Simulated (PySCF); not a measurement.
H₈Al₂N₂, singlet, at a GFN2-xTB geometry (such geometries of metal compounds can be far from the true shape). Base run: PBE/6-31G (PySCF).

PySCF was given this input:
```python
from pyscf import gto, scf, dft, solvent

mol = gto.Mole()
mol.atom = '''
    Al    1.39926177   -0.05588989   -0.08918083
    Al   -1.40132529    0.05348279   -0.04937024
    N     0.05447856    1.37220537    0.06255036
    H     0.07705275    2.17773218   -0.56245026
    H     0.08317259    1.76213278    1.00985407
    H     2.24037918   -0.06512622    1.21421732
    H     2.02011384   -0.10534525   -1.50230622
    N    -0.05188243   -1.36917698    0.11176156
    H    -0.09263722   -2.19591149   -0.48393796
    H    -0.05215934   -1.72595576    1.07246957
    H    -2.20327031    0.10841378    1.27738418
    H    -2.06399861    0.05415358   -1.44425021
'''
mol.basis = '6-31g'
mol.verbose = 3
mol.build()

mf = dft.RKS(mol)
mf.xc = 'pbe'
mf.kernel()
mf.analyze()
```

The base run was repeated with changes; each row names its change, and settings that it needs were set with it.

| change | ΔE vs base (kcal/mol) | dipole (D) | HOMO-LUMO gap (eV) |
|---|---|---|---|
| base | 0.000 | 0.73 | 5.78 |
| model = ddCOSMO; solvent = acetonitrile | ___ | 0.95 | ___ |
| model = IEF-PCM; solvent = acetonitrile; lebedev_order = 11 | -8.97 | 1.02 | 5.96 |
| model = IEF-PCM; solvent = acetonitrile; vdw_scale = 1.4 | -6.33 | 0.95 | 5.93 |
| model = IEF-PCM; solvent = acetonitrile; r_probe = 0.5 | -4.33 | 0.90 | 5.90 |
| model = IEF-PCM; solvent = acetonitrile; vdw_scale = 1.0 | ___ | ___ | ___ |
| model = IEF-PCM; solvent = dichloromethane | -8.11 | 0.97 | 5.95 |
| model = IEF-PCM; solvent = 2-propanol | -8.94 | 1.00 | 5.96 |
| model = COSMO; solvent = acetonitrile | ___ | 1.02 | 5.97 |
| model = IEF-PCM; solvent = n-hexane | -3.51 | 0.81 | 5.87 |
| model = SS(V)PE; solvent = acetonitrile | -9.18 | 1.01 | 5.97 |
| model = IEF-PCM; solvent = acetonitrile; lebedev_order = 41 | -9.35 | 1.02 | 5.97 |

Task: What belongs in the gaps?

Result: 
- model = ddCOSMO; solvent = acetonitrile, ΔE vs base (kcal/mol): -6.50
- model = ddCOSMO; solvent = acetonitrile, HOMO-LUMO gap (eV): 5.94
- model = IEF-PCM; solvent = acetonitrile; vdw_scale = 1.0, ΔE vs base (kcal/mol): -14.45
- model = IEF-PCM; solvent = acetonitrile; vdw_scale = 1.0, dipole (D): 1.08
- model = IEF-PCM; solvent = acetonitrile; vdw_scale = 1.0, HOMO-LUMO gap (eV): 5.99
- model = COSMO; solvent = acetonitrile, ΔE vs base (kcal/mol): -9.25

The base is the gas phase, so ΔE is the electrostatic part of solvation at a fixed geometry, without cavity and dispersion terms.
